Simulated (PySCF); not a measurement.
Two species compared at the same levels of theory.

First species: C2H2F2O.
Cartesian coordinates in Å at the PBE0-D3(BJ)/def2-SVP level; atoms count from 1:
```
atom  x, y, z in Å
O1     1.5444    0.3171    1.0036
C2     0.9049   -0.0111    0.0475
C3    -0.6177    0.0134    0.0232
F4    -1.0550   -1.2397   -0.2095
F5    -1.0150    0.7972   -0.9974
H6     1.3635   -0.3678   -0.9095
H7    -1.0332    0.3889    0.9736
```

Second species: C4H12Si.
SMILES with atom numbers: `[CH3:1][C:2]([CH3:3])([CH3:4])[SiH3:5]` (hydrogens: H6, H7, H8 on C1; H9, H10, H11 on C3; H12, H13, H14 on C4; H15, H16, H17 on Si5)

Levels: PBE0/def2-SVPD for dipole moment, HOMO energy, LUMO energy, HOMO–LUMO gap, static isotropic polarisability and electronic spatial extent ⟨r²⟩ about the centre of nuclear charge; TDDFT PBE0/def2-SVPD for lowest singlet excitation; TDA PBE0/def2-SVPD for lowest triplet excitation (Tamm–Dancoff); ΔSCF PBE0/def2-SVPD for vertical ionisation energy; PBE0-D3(BJ)/def2-SVP for rotational constant A and rotational constant C. Geometries: PBE0-D3(BJ)/def2-SVP. Each structure is a single optimised conformer of the isolated species, non-relativistic unless stated; the electronic structure was computed with PySCF and density fitting.

The conformers computed, where there is a choice (atom-mapped SMILES and torsion angles):
- `[O:1]=[CH:2][CH:3]([F:4])[F:5]`: O1–C2–C3–F4 -120°

Values for the first species:

```
Dipole moment                                                     : 0.55 D
HOMO energy                                                       : -8.47 eV
LUMO energy                                                       : -2.01 eV
HOMO–LUMO gap                                                     : 6.46 eV
Lowest singlet excitation                                         : 4.05 eV
Lowest triplet excitation (Tamm–Dancoff)                          : 3.35 eV
Static isotropic polarisability                                   : 30.4 au
Vertical ionisation energy                                        : 11.05 eV
Electronic spatial extent ⟨r²⟩ about the centre of nuclear charge : 378 bohr²
Rotational constant A                                             : 9.451 GHz
Rotational constant C                                             : 3.029 GHz
```

**Question.** Estimate the same properties for the second species, and the change in each.

**Answer.** 
```tsv
property	first	second	second less first
dipole moment	0.55 D	0.80 D	+0.25 D
HOMO energy	-8.47 eV	-7.89 eV	+0.58 eV
LUMO energy	-2.01 eV	0.43 eV	+2.44 eV
HOMO–LUMO gap	6.46 eV	8.32 eV	+1.86 eV
lowest singlet excitation	4.05 eV	7.21 eV	+3.16 eV
lowest triplet excitation (Tamm–Dancoff)	3.35 eV	6.87 eV	+3.52 eV
static isotropic polarisability	30.4 au	79.7 au	+49.3 au
vertical ionisation energy	11.05 eV	9.76 eV	-1.29 eV
electronic spatial extent ⟨r²⟩ about the centre of nuclear charge	378 bohr²	642 bohr²	+264 bohr²
rotational constant A	9.451 GHz	4.322 GHz	-5.129 GHz
rotational constant C	3.029 GHz	2.819 GHz	-0.210 GHz
```

On the first: The polarisability is 4.50 Å³ as a volume (1 au = 0.148185 Å³), or 0.76 au for each of the 40 electrons. No computed singlet falls in the visible range (750 to 380 nm, 1.65 to 3.26 eV); S1 lies 0.79 eV above its blue end.

On the second: The principal polarisabilities are 76.7, 76.7 and 85.7 au; their mean is the isotropic value. The dipole equals about 2.7 × 10⁻³⁰ C·m (1 D = 3.33564 × 10⁻³⁰ C·m).

Wall-clock times with 7 to 17 atoms in the input: PBE0-D3(BJ)/def2-SVP geometry optimisation (2 runs), 10 to 37 s each; TDDFT PBE0/def2-SVPD (2 runs), 22 to 62 s each. They ran on one thread of Arm Neoverse V1 (where recorded). Each time covers all that its run computed. Some hosts were shared with other jobs, which can slow a run.
